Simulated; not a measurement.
Polarisability of the radon ion Rn6+, [Hg], at imaginary frequency. All-electron calculation, scalar-relativistic Kohn-Sham, LDA (Slater exchange, Perdew-Wang correlation), spin-polarised, spherical densities, finite nucleus; Fermi nuclear charge, rms radius 5.6915 fm. Program: a radial shooting solver on a logarithmic mesh with Libxc functionals. Response by self-consistent Sternheimer equations with the Hartree and adiabatic LDA kernel, the relativistic mass of each level held fixed and spin-orbit coupling left out.

| w (hartree) | alpha1(iw) (bohr^3) | alpha2(iw) (bohr^5) |
|---|---|---|
| 0.00266 | 4.546 | 7.599 |
| 0.0143 | 4.545 | 7.599 |
| 0.0360 | 4.540 | 7.596 |
| 0.0697 | 4.523 | 7.586 |
| 0.118 | 4.481 | 7.561 |
| 0.186 | 4.391 | 7.506 |
| 0.280 | 4.215 | 7.390 |
| 0.413 | 3.907 | 7.162 |
| 0.605 | 3.433 | 6.730 |
| 0.892 | 2.818 | 5.969 |
| 1.35 | 2.144 | 4.790 |
| 2.12 | 1.482 | 3.305 |
| 3.59 | 0.8578 | 1.862 |
| 6.94 | 0.3577 | 0.7594 |
| 17.5 | 0.09076 | 0.1610 |

Static values: alpha1 = 4.546 bohr^3 (0.6736 angstrom^3; uncoupled 8.224), alpha2 = 7.599 bohr^5, alpha3 = 31.60 bohr^7. C6 = 20.78, C8 = 204.7, triple-dipole C9 = 63.01 atomic units. One-pole (London) frequency 4 C6 / (3 alpha1^2) = 1.341 hartree, against 3.150 for minus the highest occupied eigenvalue.

Timing: the run behind this took 2.1 s of wall time on one thread (processor not recorded).
